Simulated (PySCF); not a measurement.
Delta-SCF ions had no search for a lower state. Excitations are Tamm–Dancoff values on a coarser integration grid. The basis has no diffuse functions, so Rydberg states are missing or too high.

Z-matrix (Å, degrees):
```
Ge
H 1 1.5555
H 1 1.5556 2 107.18
Si 1 2.3970 2 109.19 3 118.11
H 4 1.5075 1 109.43 2 61.09
H 4 1.5076 5 107.95 1 -119.08
Si 1 2.3970 2 109.33 3 -118.01
H 7 1.5073 1 109.44 2 -62.91
H 7 1.5074 8 107.96 1 119.06
Ge 7 2.3971 8 109.36 9 118.97
H 10 1.5554 7 109.09 8 179.56
H 10 1.5554 11 107.22 7 118.21
Si 10 2.3967 11 109.24 12 118.25
H 13 1.5075 10 109.29 11 -178.56
H 13 1.5076 14 107.92 10 118.79
Ge 13 2.3963 14 109.30 15 118.66
H 16 1.5554 13 109.30 14 63.20
H 16 1.5554 17 107.19 13 -118.35
Ge 4 2.3972 5 109.42 6 -118.79
H 19 1.5553 4 109.30 5 -62.20
H 19 1.5555 20 107.23 4 118.36
Si 19 2.3961 20 109.31 21 118.38
H 22 1.5076 19 109.23 20 179.84
H 22 1.5077 23 107.80 19 118.54
Ge 22 2.3963 23 109.19 24 118.59
H 25 1.5548 22 109.12 23 61.17
H 25 1.5549 26 107.36 22 -118.21
Si 25 2.3946 26 110.09 27 -119.62
H 28 1.5049 25 109.41 26 178.92
H 28 1.5050 29 108.71 25 -119.48
H 28 1.5054 29 108.88 30 -118.47
Si 16 2.3979 17 109.44 18 -118.70
H 32 1.5076 16 108.87 17 -61.61
H 32 1.5076 33 108.04 16 118.17
Si 32 2.3517 33 110.18 34 120.31
H 35 1.5052 32 109.50 33 -178.93
H 35 1.5055 36 108.59 32 119.49
H 35 1.5057 36 108.80 37 118.24
```
Charge 0, multiplicity 1.

Predict the vertical ionisation energy (Delta-SCF), dipole moment, S1 excitation (TDA), HOMO–LUMO gap, S1 oscillator strength, T1 excitation (TDA), total energy and brightest of the four lowest singlets (TDA) from PBE-D3(BJ)/def2-TZVP // PBE-D3(BJ)/def2-SVP run with PySCF.


| Quantity | Value |
|---|---|
| vertical ionisation energy (Delta-SCF) | 7.40 eV |
| dipole moment | 0.21 D |
| S1 excitation (TDA) | 4.18 eV |
| HOMO–LUMO gap | 3.87 eV |
| S1 oscillator strength | 3.13 |
| T1 excitation (TDA) | 3.74 eV |
| total energy | -12424.5769 Ha |
| brightest of the four lowest singlets (TDA) | 4.18 eV |
